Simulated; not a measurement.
Someone proposes this structure and relaxes it. SiGeH4, start arrangement: two intended bridges, folded.

```xyz
6

Si    -0.1244    -0.1631    -1.1700
Ge    -0.1244    -0.1631     1.1400
H     -0.1244    -0.1631    -2.5900
H     -0.1244    -0.1631     2.6500
H      0.8845    -0.1631    -0.0150
H     -0.3867     0.8155    -0.0150
```
Charge 0, spin multiplicity 1.

The numbers are results of PBE-D3(BJ)/def2-TZVP, restricted, not measurements.

After 25 energy evaluations the energy has fallen by 4.66 eV and the atoms rearrange to a network that is three-dimensional, 5 bonds (1 Ge with 2 neighbours, 1 Si with 4 neighbours), SMILES [SiH3][GeH]. Against the start: No longer counted as bonds: Ge2–H5 (1.53 → 3.38 Å), Ge2–H6 (1.54 → 3.16 Å). The end point (C1): minimum.

Final geometry:
Distances (Å): Si1–Ge2 2.460, Si1–H3 1.500, Si1–H5 1.499, Si1–H6 1.508, Ge2–H4 1.611; angles (°): Ge2–Si1–H3 115.6, Ge2–Si1–H5 115.1, Ge2–Si1–H6 103.1, H3–Si1–H5 108.1, H3–Si1–H6 107.2, H5–Si1–H6 107.0, Si1–Ge2–H4 86.9.

Bonds are judged by distance (1.2 times the sum of covalent radii, 1.32 for bridging hydrogen, 1.5 where pieces are held stiffly; atoms across a flat four-ring of two O, N, S or halogen bridges, and doubly bridged s-block atoms, are not joined).
